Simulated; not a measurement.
Polarisability of the neodymium ion Nd6+, [Kr] 4d10 4f2 5s2 5p4, at imaginary frequency. Calculated with a radial shooting solver on a logarithmic mesh with Libxc functionals: non-relativistic Kohn-Sham, exchange-only LDA, spin-polarised, spherical densities, point nucleus; open shells are filled with parallel spins first (spin-orbit coupling, left out, can overturn this in heavy ions); relativity is left out, which matters for an element this heavy. Response by self-consistent Sternheimer equations with the Hartree and adiabatic exchange-only LDA kernel.

w (hartree)  alpha1(iw) (bohr^3)
0.00266                    3.969
0.0143                     3.968
0.0360                     3.965
0.0697                     3.955
0.118                      3.931
0.186                      3.876
0.280                      3.767
0.413                      3.564
0.605                      3.215
0.892                      2.680
1.35                       1.983
2.12                       1.265
3.59                      0.6838
6.94                      0.2873
17.5                     0.07041

Static values: alpha1 = 3.969 bohr^3 (0.5881 angstrom^3; uncoupled 7.068). C6 = 16.66, triple-dipole C9 = 46.53 atomic units. One-pole (London) frequency 4 C6 / (3 alpha1^2) = 1.410 hartree, against 3.132 for minus the highest occupied eigenvalue. The dipole shielding factor is 0.900, as the force sum rule N/Z = 0.900 demands.

Run time: the run behind this took 1.1 s (wall time) on one thread (processor not recorded).
